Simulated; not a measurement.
Ionisation ladder of polonium, from Po LXVII to Po LXXXIV. Each ion is in the ground configuration listed by NIST, and IE = E(next ion) - E(this ion), with E = 0 for the bare nucleus. Calculated with a radial shooting solver on a logarithmic mesh with Libxc functionals: Dirac Kohn-Sham, relativistic LDA (MacDonald-Vosko exchange, VWN5 correlation), spin-unpolarised, spherical densities, finite nucleus; open shells fill j = l - 1/2 first; Fermi nuclear charge, rms radius 5.5628 fm.

Po LXVII: configuration [Ar]; IE, Delta-SCF (eV) 7804.4; -e(HOMO) (eV) 7732.2; HOMO 3p3/2; <r> HOMO (bohr) 0.162; IE, NIST (eV) 7810; kind theory; error (eV) -5.6
Po LXVIII: configuration [Ne] 3s2 3p5; IE, Delta-SCF (eV) 7949.0; -e(HOMO) (eV) 7876.6; HOMO 3p3/2; <r> HOMO (bohr) 0.161; IE, NIST (eV) 7950; kind theory; error (eV) -1.0
Po LXIX: configuration [Ne] 3s2 3p4; IE, Delta-SCF (eV) 8094.0; -e(HOMO) (eV) 8021.4; HOMO 3p3/2; <r> HOMO (bohr) 0.160; IE, NIST (eV) 8100; kind theory; error (eV) -6.0
Po LXX: configuration [Ne] 3s2 3p3; IE, Delta-SCF (eV) 8239.3; -e(HOMO) (eV) 8166.6; HOMO 3p3/2; <r> HOMO (bohr) 0.160; IE, NIST (eV) 8240; kind theory; error (eV) -0.7
Po LXXI: configuration [Ne] 3s2 3p2; IE, Delta-SCF (eV) 9064.1; -e(HOMO) (eV) 8984.5; HOMO 3p1/2; <r> HOMO (bohr) 0.146; IE, NIST (eV) 9050; kind theory; error (eV) +14.1
Po LXXII: configuration [Ne] 3s2 3p1; IE, Delta-SCF (eV) 9223.1; -e(HOMO) (eV) 9143.7; HOMO 3p1/2; <r> HOMO (bohr) 0.145; IE, NIST (eV) 9220; kind theory; error (eV) +3.1
Po LXXIII: configuration [Ne] 3s2; IE, Delta-SCF (eV) 9560.3; -e(HOMO) (eV) 9487.8; HOMO 3s1/2; <r> HOMO (bohr) 0.155; IE, NIST (eV) 9550; kind theory; error (eV) +10.3
Po LXXIV: configuration [Ne] 3s1; IE, Delta-SCF (eV) 9700.6; -e(HOMO) (eV) 9632.1; HOMO 3s1/2; <r> HOMO (bohr) 0.154; IE, NIST (eV) 9710; kind theory; error (eV) -9.4
Po LXXV: configuration [Ne]; IE, Delta-SCF (eV) 20657; -e(HOMO) (eV) 20462; HOMO 2p3/2; <r> HOMO (bohr) 0.0610; IE, NIST (eV) 20670; kind theory; error (eV) -13.2
Po LXXVI: configuration [He] 2s2 2p5; IE, Delta-SCF (eV) 21048; -e(HOMO) (eV) 20852; HOMO 2p3/2; <r> HOMO (bohr) 0.0606; IE, NIST (eV) 21050; kind theory; error (eV) -2.4
Po LXXVII: configuration [He] 2s2 2p4; IE, Delta-SCF (eV) 21440; -e(HOMO) (eV) 21244; HOMO 2p3/2; <r> HOMO (bohr) 0.0603; IE, NIST (eV) 21470; kind theory; error (eV) -29.8
Po LXXVIII: configuration [He] 2s2 2p3; IE, Delta-SCF (eV) 21834; -e(HOMO) (eV) 21637; HOMO 2p3/2; <r> HOMO (bohr) 0.0600; IE, NIST (eV) 21860; kind theory; error (eV) -26.0
Po LXXIX: configuration [He] 2s2 2p2; IE, Delta-SCF (eV) 24890; -e(HOMO) (eV) 24658; HOMO 2p1/2; <r> HOMO (bohr) 0.0512; IE, NIST (eV) 24860; kind theory; error (eV) +29.6
Po LXXX: configuration [He] 2s2 2p1; IE, Delta-SCF (eV) 25353; -e(HOMO) (eV) 25122; HOMO 2p1/2; <r> HOMO (bohr) 0.0509; IE, NIST (eV) 25360; kind theory; error (eV) -6.8
Po LXXXI: configuration [He] 2s2; IE, Delta-SCF (eV) 25995; -e(HOMO) (eV) 25812; HOMO 2s1/2; <r> HOMO (bohr) 0.0624; IE, NIST (eV) 25990; kind theory; error (eV) +4.6
Po LXXXII: configuration [He] 2s1; IE, Delta-SCF (eV) 26342; -e(HOMO) (eV) 26175; HOMO 2s1/2; <r> HOMO (bohr) 0.0621; IE, NIST (eV) 26390.4; kind theory; error (eV) -48.1
Po LXXXIII: configuration [He]; IE, Delta-SCF (eV) 105095; -e(HOMO) (eV) 104255; HOMO 1s1/2; <r> HOMO (bohr) 0.0155; IE, NIST (eV) 105064.3; kind theory; error (eV) +31.0
Po LXXXIV: configuration 1s1; IE, Delta-SCF (eV) 106727; -e(HOMO) (eV) 105933; HOMO 1s1/2; <r> HOMO (bohr) 0.0154; IE, NIST (eV) 106983.4; kind theory; error (eV) -256.8

Reference values: NIST Atomic Spectra Database (exp. = measured, semi-emp. = semi-empirical, theory = theoretical value adopted there). The ionisation energy per charge of the ion left behind rises most, in proportion, at Po LXXXIII ([He]), from 321.25 to 1266.2 eV. Spin polarisation and multiplet splitting are left out, so open shells lie too high by an amount that depends on their filling.

Beside tabulated values, note that spin-unpolarised runs miss the spin-polarisation part of the exchange energy of open shells.

Timing: 18 timed runs behind this took 0.01 to 0.06 s of wall time each (median 0.04 s), on one thread (processor not recorded).
